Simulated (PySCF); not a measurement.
## Electron correlation in Fm(88+) (fermium, charge +88)

[Ne] 3s2, closed-shell 1S. All numbers are calculated (PySCF 2.14, no relativity, point nucleus, in an even-tempered Gaussian basis (16 s from 36 bohr⁻², ratio 2.5; 10 p from 46 bohr⁻², ratio 2.5; 4 d from 170 bohr⁻², ratio 2.7; 4 f from 250 bohr⁻², ratio 2.7)). Frozen: 1s2; 10 electrons correlated; the 17 highest virtual orbitals of each spin left out.

| level | correlation energy (mhartree) |
| --- | --- |
| CCSD | -693.01 |
| (T) | -1.75 |
| CCSD(T) | -694.76 |

Diagnostics: T1 = 0.00012, D1 = 0.0004, largest double amplitude 0.086.

A non-relativistic calculation at this Z misses sizeable relativistic shifts.

Cost of the coupled-cluster step: about 6 core-seconds, for 10 correlated electrons.

Iterations:

```
CC2 = 0
CCSD nocc = 5, nmo = 76
frozen orbitals [0, 77, 78, 79, 80, 81, 82, 83, 84, 85, 86, 87, 88, 89, 90, 91, 92, 93]
max_cycle = 100
direct = 0
conv_tol = 1e-08
conv_tol_normt = 1e-06
diis_space = 8
diis_start_cycle = 0
Init t2, MP2 energy = -20075.2129951415  E_corr(MP2) -0.579720059722479
Init E_corr(CCSD) = -0.579720059722479
cycle = 1  E_corr(CCSD) = -0.653609569912021  dE = -0.0738895102  norm(t1,t2) = 0.0333561
cycle = 2  E_corr(CCSD) = -0.679269946578398  dE = -0.0256603767  norm(t1,t2) = 0.0117584
cycle = 3  E_corr(CCSD) = -0.693037761050062  dE = -0.0137678145  norm(t1,t2) = 0.00411352
cycle = 4  E_corr(CCSD) = -0.693005002938807  dE = 3.27581113e-05  norm(t1,t2) = 8.56235e-06
cycle = 5  E_corr(CCSD) = -0.69300728123511  dE = -2.2782963e-06  norm(t1,t2) = 1.16749e-06
cycle = 6  E_corr(CCSD) = -0.693007911874737  dE = -6.30639626e-07  norm(t1,t2) = 5.03951e-07
cycle = 7  E_corr(CCSD) = -0.693008207013158  dE = -2.95138421e-07  norm(t1,t2) = 3.20285e-07
cycle = 8  E_corr(CCSD) = -0.69300837790492  dE = -1.70891762e-07  norm(t1,t2) = 2.3433e-07
cycle = 9  E_corr(CCSD) = -0.693008489284222  dE = -1.11379303e-07  norm(t1,t2) = 1.84561e-07
cycle = 10  E_corr(CCSD) = -0.693009019082813  dE = -5.29798591e-07  norm(t1,t2) = 1.52124e-07
cycle = 11  E_corr(CCSD) = -0.693009012153415  dE = 6.92939783e-09  norm(t1,t2) = 2.18328e-09
CCSD converged
E(CCSD) = -20075.32628409389  E_corr = -0.693009012153415
CCSD(T) correction = -0.00174602641574328
```

At this charge a non-relativistic calculation is a model, useful for the Z dependence of the correlation energy.
